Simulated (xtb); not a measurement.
xtb input (GFN1-xTB):

```bash
xtb mol.xyz --gfn 1 --sp --chrg 0 --uhf 2
```
mol.xyz:
```
4

In    -0.09747901    -0.23825886    -0.32622160
F     -1.69854725    -0.63290548     0.74879106
F      0.63952364     1.73916664     0.09023499
F      1.58974269     0.19092599     0.93706931
```

End of the output:

```
         :::::::::::::::::::::::::::::::::::::::::::::::::::::
         ::                     SUMMARY                     ::
         :::::::::::::::::::::::::::::::::::::::::::::::::::::
         :: total energy             -16.871562500328 Eh    ::
         :: gradient norm              0.030057471287 Eh/a0 ::
         :: HOMO-LUMO gap              7.973283227220 eV    ::
         ::.................................................::
         :: SCC energy               -16.873837419381 Eh    ::
         :: -> electrostatic           0.037852875201 Eh    ::
         :: repulsion energy           0.002839467779 Eh    ::
         :: dispersion energy         -0.000564548726 Eh    ::
         :: halogen bond corr.         0.000000000000 Eh    ::
         :: add. restraining           0.000000000000 Eh    ::
         :: total charge               0.000000000053 e     ::
         :::::::::::::::::::::::::::::::::::::::::::::::::::::

           -------------------------------------------------
          |                Property Printout                |
           -------------------------------------------------

    * Orbital Energies and Occupations

         #    Occupation            Energy/Eh            Energy/eV
      -------------------------------------------------------------
         1        2.0000           -0.8390924             -22.8329
         2        2.0000           -0.8119947             -22.0955
         3        2.0000           -0.8107427             -22.0614
         4        2.0000           -0.6425597             -17.4849
         5        2.0000           -0.5573464             -15.1662
         6        2.0000           -0.5405654             -14.7095
         7        2.0000           -0.5304257             -14.4336
         8        2.0000           -0.5302485             -14.4288
         9        2.0000           -0.5241606             -14.2631
        10        2.0000           -0.5121939             -13.9375
        11        1.9999           -0.5120428             -13.9334
        12        1.0001           -0.4938129             -13.4373
        13        1.0000           -0.4458164             -12.1313 (HOMO)
        14                         -0.1528036              -4.1580 (LUMO)
Note: The following floating-point exceptions are signalling: IEEE_DENORMAL
normal termination of xtb
        15                         -0.1523862              -4.1466
        16                         -0.1406717              -3.8279
        17                         -0.1402502              -3.8164
        18                         -0.1387825              -3.7765
        19                         -0.0425461              -1.1577
        20                          0.0380029               1.0341
        21                          0.2079845               5.6595
      -------------------------------------------------------------
                  HL-Gap            0.2930128 Eh            7.9733 eV
             Fermi-level           -0.4009724 Eh          -10.9110 eV

  Mulliken/CM5 charges         n(s)   n(p)   n(d)
     1In    0.63676  0.70597   1.705  0.586  0.072
     2F    -0.27135 -0.30180   1.855  5.417  0.000
     3F    -0.18270 -0.20208   1.902  5.281  0.000
     4F    -0.18270 -0.20208   1.902  5.281  0.000

Wiberg/Mayer (AO) data.
largest (>0.10) Wiberg bond orders for each atom

 ---------------------------------------------------------------------------
     #   Z sym  total        # sym  WBO       # sym  WBO       # sym  WBO
 ---------------------------------------------------------------------------
     1  49 In   1.543 --     2 F    0.725     3 F    0.409     4 F    0.409
     2   9 F    0.948 --     1 In   0.725     3 F    0.111     4 F    0.111
     3   9 F    1.019 --     4 F    0.499     1 In   0.409     2 F    0.111
     4   9 F    1.019 --     3 F    0.499     1 In   0.409     2 F    0.111
 ---------------------------------------------------------------------------

Topologies differ in total number of bonds
Writing topology from bond orders to xtbtopo.mol

 dipole moment from electron density (au)
     X       Y       Z
  -0.0370  -0.7220  -1.2786  total (Debye):    3.733

           -------------------------------------------------
          | TOTAL ENERGY              -16.871562500328 Eh   |
          | GRADIENT NORM               0.030057471287 Eh/α |
          | HOMO-LUMO GAP               7.973283227220 eV   |
           -------------------------------------------------

------------------------------------------------------------------------
------------------------------------------------------------------------
 total:
 SCF:
```
